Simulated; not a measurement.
## Telling isomers of C2H3Ge− apart by their spectra

These gas-phase data were calculated for one isomer of C2H3Ge− at B3LYP-D3(BJ)/def2-SVPD (harmonic, unscaled wavenumbers; equilibrium rotational constants with average atomic masses):

* rotational constants: 115.3, 3.501, 3.479 GHz
* all wavenumbers above 1500 cm⁻¹: 2985, 2961, 1721, 1682

Candidates:

(1) `C#[C][GeH2-]`, a singlet
(2) `[CH]1=[Ge-][CH2]1`, a singlet
(3) `C=[C]=[GeH-]`, a singlet

Q: Assign the data to one candidate and say why.

A: Candidate (3). No mode falls between 3300 and 3560 cm⁻¹, where the ≡C–H stretch of (1) would stand. 2 modes lie between 2750 and 3290 cm⁻¹, one for each C–H bond, while (2) has 3.

The same quantities for all candidates:

```tsv
	rotational constants (GHz)	wavenumbers above 1500 cm⁻¹	E above the lowest, B3LYP-D3(BJ)/def2-SVPD (kcal/mol)
(1)	96.7, 3.37, 3.364	3437, 2046, 1773, 1772	0.0
(2)	26.04, 6.744, 5.552	3061, 2933, 2914	8.4
(3)	115.3, 3.501, 3.479	2985, 2961, 1721, 1682	1.1
```

Harmonic stretches to hydrogen usually lie a few per cent above observed fundamentals. Each candidate is one conformer. Programs: an electronic-structure code.

Run times: 6 timed runs behind this (inputs of 6 atoms) needed 41 s to 4 min of wall time each (median 2.7 min), on one thread of AMD EPYC (Zen 3). Launch command: `dft run input.yaml --threads 1 --pin off --max-ram 2610MiB --events-out events.jsonl --progress --plain --runs-dir runs`. The hosts were shared, and the program was a development build.
